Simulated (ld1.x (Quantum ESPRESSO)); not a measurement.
## Ranking RRKJ potentials for Es (Z = 99)

All share these settings but for the change named:

ld1.x (Quantum ESPRESSO) 7.5 input, shortened:

```
&input
   title='Es', zed=99., rel=1, dft='PZ', iswitch=3,
   config='[Rn] 5f11 6d0.5 7s1.5 7p0'
 /
 &inputp
   pseudotype=2, tm=.false., rho0=0.01, lloc=0,
   nlcc=.true., rcore=1.25
 /
4
6P  2  1   6.00   0.00  2.80  2.80  0.0
6D  3  2   0.50   0.00  4.15  4.15  0.0
5F  4  3  11.00   0.00  1.45  1.45  0.0
7S  1  0   1.50   0.00  2.55  2.55  0.0
 &test
   configts(1)='5f11 6p6 6d0.5 7s1.5 7p0'
 /
```

Test errors are all-electron minus pseudo excitation energies from the reference, over 5f11 6p6 6d0 7s2 7p0; 5f11 6p6 6d0 7s1 7p0; 5f11 6p6 6d0 7s0 7p0; 5f11 6p6 6d0 7s1.5 7p0; 5f9 6p6 6d0 7s0 7p0; 5f11 6p6 6d1 7s1 7p0; 5f11 6p6 6d0 7s0 7p2. None of these files shows a bound ghost.

The base gives 1404.8 meV.

Of 12 variants that were run, those that failed, showed a ghost or another fault, or gave nearly equal values are left out.

A variant can come out equal or close to the base, since the largest error may sit in a test that the change hardly touches while other tests move.

Problem. Rank these variants by their largest absolute test error, smallest first.
A. core correction a·sin(br)/r model core inside 0.88 bohr
B. wave 6p (bound): rc 2.80 bohr becomes 6p (bound): rc 2.04 bohr
C. wave 5f (bound): rc 1.45 bohr becomes 5f (bound): rc 1.60 bohr

Solution. C (1184.8 meV), A (1447.7 meV), B (1716.0 meV).

Run times: 4 timed runs behind this took 3.3 to 4.7 s of wall time each, on one thread (processor not recorded).
